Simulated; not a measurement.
## Molecular dynamics of H8N2OSi

input.yaml

```yaml
crystal:
  periodic: [false, false, false]
  atoms:
    - { symbol: Si, position_ang: [0.449423, -0.490673, 0.043248] }
    - { symbol: O, position_ang: [-1.475292, -0.150435, -0.449315] }
    - { symbol: H, position_ang: [0.444577, -1.592522, -0.982252] }
    - { symbol: H, position_ang: [1.940954, -0.466786, 0.368413] }
    - { symbol: "N", position_ang: [-0.103317, -0.500568, 1.664899] }
    - { symbol: H, position_ang: [-0.792392, 0.82349, -0.917733] }
    - { symbol: "N", position_ang: [0.375602, 1.170253, -0.878582] }
    - { symbol: H, position_ang: [-1.800352, -0.773497, -1.108153] }
    - { symbol: H, position_ang: [0.52879, -0.634129, 2.442421] }
    - { symbol: H, position_ang: [-1.087673, -0.569826, 1.8874] }
    - { symbol: H, position_ang: [0.889917, 1.205719, -1.757308] }
    - { symbol: H, position_ang: [0.629662, 1.978974, -0.313039] }
basis:
  gaussian: { orbitals: def2-SVP }
hamiltonian:
  xc: pbe0
  dispersion: d4
md:
  timestep: 0.5
  n_steps: 200
  ensemble: nve
  temperature: 300.0
  initial_velocities: maxwell_boltzmann
  seed: 7595
```

Run as:

```bash
$ dft run input.yaml --threads 2 --pin off --max-ram 3072MiB --backend cpu --events-out ev --progress --plain --runs-dir out
```

It starts at the highest image of a converged band, a first-order saddle point between two minima.

Output, in part (step lines, the closing report, with atoms numbered from 0):

```
md step     0: t =     0.00 fs  T =   300.0 K  F+E_penalty+E_count = -13020.51576146 eV  E_kin = 0.387780 eV  conserved = -13020.12798146 eV  (24 SCF iters)
md step     1: t =     0.50 fs  T =   291.2 K  F+E_penalty+E_count = -13020.50401688 eV  E_kin = 0.376385 eV  conserved = -13020.12763173 eV  (25 SCF iters)
md step     2: t =     1.00 fs  T =   268.1 K  F+E_penalty+E_count = -13020.47355110 eV  E_kin = 0.346596 eV  conserved = -13020.12695554 eV  (25 SCF iters)
md step     3: t =     1.50 fs  T =   238.6 K  F+E_penalty+E_count = -13020.43466974 eV  E_kin = 0.308440 eV  conserved = -13020.12622937 eV  (25 SCF iters)
md step     4: t =     2.00 fs  T =   211.2 K  F+E_penalty+E_count = -13020.39867670 eV  E_kin = 0.272992 eV  conserved = -13020.12568520 eV  (25 SCF iters)
md step     5: t =     2.50 fs  T =   192.4 K  F+E_penalty+E_count = -13020.37414967 eV  E_kin = 0.248687 eV  conserved = -13020.12546239 eV  (24 SCF iters)
md step     6: t =     3.00 fs  T =   184.9 K  F+E_penalty+E_count = -13020.36465301 eV  E_kin = 0.239058 eV  conserved = -13020.12559521 eV  (25 SCF iters)
md step     7: t =     3.50 fs  T =   187.3 K  F+E_penalty+E_count = -13020.36816366 eV  E_kin = 0.242147 eV  conserved = -13020.12601656 eV  (25 SCF iters)
[... lines left out ...]
Total energy: -13020.77533622 eV, -478.5046678075 hartree
Atom 0 at     1.226677    -0.396458     0.180967 Å, force    -1.124878     0.137463     1.725998 eV/Å
Atom 1 at    -3.024583    -0.139780    -0.574698 Å, force    -0.795385    -0.589239     0.526153 eV/Å
Atom 2 at     1.483118    -1.570194    -0.720042 Å, force    -0.118784     0.167446    -0.132775 eV/Å
Atom 3 at     2.452010    -0.280064     1.102811 Å, force    -0.279004     0.047631    -0.646135 eV/Å
Atom 4 at    -0.102321    -0.460986     1.382627 Å, force     1.467549    -0.276314    -0.675541 eV/Å
Atom 5 at    -2.355486     0.489513    -0.795197 Å, force     0.914925     0.646095    -0.381824 eV/Å
Atom 6 at     0.671863     0.984798    -0.762832 Å, force     0.329908    -0.726336     0.500340 eV/Å
Atom 7 at    -2.676758    -0.982505    -0.876470 Å, force     0.146893    -0.021527    -0.088009 eV/Å
Atom 8 at    -0.197657    -1.229289     2.033794 Å, force     0.341912    -0.106700     0.211409 eV/Å
Atom 9 at    -1.020329    -0.254670     1.052952 Å, force    -0.935722     0.226984    -0.629861 eV/Å
Atom 10 at     1.226436     1.242503    -1.559950 Å, force     0.266170     0.067899    -0.588041 eV/Å
Atom 11 at     0.645966     1.789005    -0.151249 Å, force    -0.213585     0.426599     0.178284 eV/Å
Dipole moment:     0.355369    -0.000648    -0.261566 e Å
```

The steps, from the saved trajectory:

| time (fs) | T (K) | potential energy less start (eV) | conserved less start (meV/atom) |
| --- | --- | --- | --- |
| 0.0 | 300 | 0.000 | 0.00 |
| 3.0 | 185 | 0.151 | 0.20 |
| 6.0 | 178 | 0.160 | 0.15 |
| 9.0 | 261 | 0.050 | 0.01 |
| 12.0 | 243 | 0.077 | 0.21 |
| 15.0 | 381 | -0.104 | 0.07 |
| 18.0 | 421 | -0.156 | 0.02 |
| 21.0 | 351 | -0.063 | 0.22 |
| 24.0 | 433 | -0.171 | 0.05 |
| 27.0 | 422 | -0.157 | 0.07 |
| 30.0 | 447 | -0.188 | 0.20 |
| 33.0 | 559 | -0.334 | 0.05 |
| 36.0 | 580 | -0.361 | 0.08 |
| 39.0 | 600 | -0.386 | 0.18 |
| 42.0 | 610 | -0.400 | 0.06 |
| 45.0 | 612 | -0.403 | 0.10 |
| 48.0 | 632 | -0.427 | 0.18 |
| 51.0 | 669 | -0.476 | 0.07 |
| 54.0 | 701 | -0.517 | 0.08 |
| 57.0 | 637 | -0.434 | 0.19 |
| 60.0 | 614 | -0.406 | 0.07 |
| 63.0 | 593 | -0.377 | 0.09 |
| 66.0 | 539 | -0.306 | 0.21 |
| 69.0 | 621 | -0.414 | 0.05 |
| 72.0 | 616 | -0.407 | 0.10 |
| 75.0 | 598 | -0.383 | 0.19 |
| 78.0 | 660 | -0.464 | 0.05 |
| 81.0 | 590 | -0.373 | 0.12 |
| 84.0 | 576 | -0.355 | 0.16 |
| 87.0 | 599 | -0.386 | 0.08 |
| 90.0 | 542 | -0.311 | 0.11 |
| 93.0 | 501 | -0.259 | 0.14 |
| 96.0 | 471 | -0.220 | 0.14 |
| 99.0 | 496 | -0.252 | 0.09 |

All steps were run. The conserved energy stayed within 0.23 meV per atom of its start (net change 0.067 meV per atom), so the integration is sound. The system heated up, since it started high on the potential surface and ran downhill. A run of 0.1 ps of so small a system gives no equilibrium averages. The orbitals stay closed-shell, which can raise the energy where a bond breaks towards radicals; this wasn't checked here.

The step under study would form Si1–N7, O2–H6 and break Si1–O2, H6–N7. These pairs go: Si1–N7 1.90 → 1.76 Å, O2–H6 1.28 → 0.94 Å, Si1–O2 2.02 → 4.33 Å, H6–N7 1.22 → 3.07 Å. In the last frame they stand as after the step (other bonds may differ from the relaxed reactants and products). It ends as H2O + H6N2Si. Pairs count as bonded within 1.25 times the sum of covalent radii (0.12 Å more for H–H).

Last frame:

```xyz
12
Properties=species:S:1:pos:R:3
Si 1.227 -0.397 0.181
O -3.025 -0.140 -0.575
H 1.483 -1.570 -0.720
H 2.452 -0.280 1.103
N -0.102 -0.461 1.383
H -2.356 0.489 -0.795
N 0.672 0.985 -0.763
H -2.677 -0.983 -0.876
H -0.198 -1.229 2.034
H -1.020 -0.255 1.053
H 1.226 1.242 -1.560
H 0.646 1.789 -0.151
```

Run time: 11 min on 2 threads of Arm Neoverse N1, on a shared host, peak memory 0.2 GiB.
